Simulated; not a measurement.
Q: Charge is removed step by step from the 5f up level of Am3+, starting from [Rn] 5f(up 6, down 0). All-electron calculation, scalar-relativistic Kohn-Sham, r2SCAN, spin-polarised, spherical densities, finite nucleus; meta-GGA in the generalised Kohn-Sham scheme; Fermi nuclear charge, rms radius 5.9048 fm. Program: a radial shooting solver on a logarithmic mesh with Libxc functionals. At the starting occupation the eigenvalue is -31.068 eV. Estimate the energy to remove one whole electron from this level, the eigenvalue at the end, and how far E(n) bends from a straight line.

A: Delta-SCF 38.534 eV; final eigenvalue -46.114 eV; the deviation from the straight line is -1.882 eV at 0.5 electron removed, the largest on the grid computed. Slater's transition state (half an electron removed) gives 38.434 eV. Integrating minus the eigenvalue over the occupation (Janak's theorem) gives 38.486 eV. In this scalar-relativistic scheme the density is built from large components alone, so the theorem holds only approximately. The mean slope of the eigenvalue, de/dn, is 15.0 eV per electron. Ionisation energy of Am3+ in the NIST Atomic Spectra Database: 36.8 eV (semi-empirical).

Beside tabulated values, note that scalar-relativistic runs lack spin-orbit coupling.

Timing: 11 timed runs behind this took 0.39 s of wall time each, on one thread (processor not recorded).
